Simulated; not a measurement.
Task: The rutherfordium ion Rf5+, configuration [Rn] 5f13. Method: Dirac Kohn-Sham, PBEsol, spin-unpolarised, spherical densities, finite nucleus; open shells are shared between the two j in proportion to 2j + 1; Fermi nuclear charge, rms radius 5.95 fm (estimated from 0.836 A^(1/3) + 0.57 fm); computed with a radial shooting solver on a logarithmic mesh with Libxc functionals. Some entries of the table are withheld. Estimate them.

orbital     occ.  eigenvalue (hartree)  <r> (bohr)  <1/r> (bohr^-1)
1s1/2          2             -5774.510     0.01125            155.7
2s1/2          2             -1134.660     0.04626            40.67
2p1/2          2                   (1)     0.03663            40.86
2p3/2          4                   (2)     0.04864            26.31
3s1/2          2             -298.8231      0.1214            14.52
3p1/2          2             -282.9964      0.1130            14.48
3p3/2          4             -220.2259      0.1344            10.61
3d3/2          4             -195.3594      0.1151              (3)
3d5/2          6             -183.6950      0.1211              (4)
4s1/2          2             -82.98432      0.2613            6.222
4p1/2          2                   (5)      0.2575              (6)
4p3/2          4                   (7)      0.2978              (8)
4d3/2          4             -46.32484      0.2904            4.632
4d5/2          6             -43.32368      0.3016            4.396
4f5/2          6             -27.76644      0.2826            4.168
4f7/2          8             -26.91346      0.2879            4.080
5s1/2          2             -21.30649      0.5257            2.848
5p1/2          2             -18.10860      0.5386              (9)
5p3/2          4             -13.44338      0.6216             (10)
5d3/2          4              -8.76697      0.6714             (11)
5d5/2          6              -8.08314      0.6987             (12)
6s1/2          2              -4.89500       1.125            1.213
6p1/2          2              -3.86847       1.223            1.101
6p3/2          4              -3.03734       1.446           0.8954
5f5/2    5.57143              -2.81541      0.8964            1.463
5f7/2    7.42857              -2.69962      0.9197            1.424

Result: 
(1) 2p1/2 eigenvalue (hartree): -1101.343
(2) 2p3/2 eigenvalue (hartree): -837.1957
(3) 3d3/2 <1/r> (bohr^-1): 10.51
(4) 3d5/2 <1/r> (bohr^-1): 9.847
(5) 4p1/2 eigenvalue (hartree): -75.47271
(6) 4p1/2 <1/r> (bohr^-1): 6.126
(7) 4p3/2 eigenvalue (hartree): -58.13096
(8) 4p3/2 <1/r> (bohr^-1): 4.801
(9) 5p1/2 <1/r> (bohr^-1): 2.740
(10) 5p3/2 <1/r> (bohr^-1): 2.226
(11) 5d3/2 <1/r> (bohr^-1): 2.012
(12) 5d5/2 <1/r> (bohr^-1): 1.915

The calculation behind this took 0.2 s on one thread (processor not recorded).
